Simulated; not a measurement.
All-electron atom: the chlorine ion Cl+ in [Ne] 3s2 3p4. Method: scalar-relativistic Kohn-Sham, LDA (Slater exchange, Perdew-Zunger correlation), spin-polarised, spherical densities, point nucleus; open shells are filled with parallel spins first; computed with a radial shooting solver on a logarithmic mesh with Libxc functionals.

Unscreened Slater integrals over Kohn-Sham orbitals (eV). They are taken over the spin-up orbitals. Empty in this configuration: 4s.

integral     value
F0(3p,3p)   14.553
F2(3p,3p)   7.2903
F0(3p,3s)   15.447
G1(3p,3s)   10.188
F0(3p,2p)   19.936
F2(3p,2p)   3.3934
G0(3p,2p)   1.3585
G2(3p,2p)   1.3597
F0(3p,4s)   7.1262
G1(3p,4s)  0.61360
F0(3s,3s)   16.521
F0(3s,2p)   22.041
G1(3s,2p)   1.6667
F0(3s,4s)   7.2299
G0(3s,4s)  0.39750
F0(2p,2p)   61.248
F2(2p,2p)   28.382
F0(2p,4s)   7.8424
G1(2p,4s)  0.19694
F0(4s,4s)   5.6084

Derived for the open shells (J is the average intra-shell exchange parameter used in DFT+U). 3p: J = F2/5 = 1.458 eV; in LS coupling 1D lies 6 F2/25 = 1.750 eV above 3P.

Timing: the calculation behind this took 0.12 s on one thread (processor not recorded).
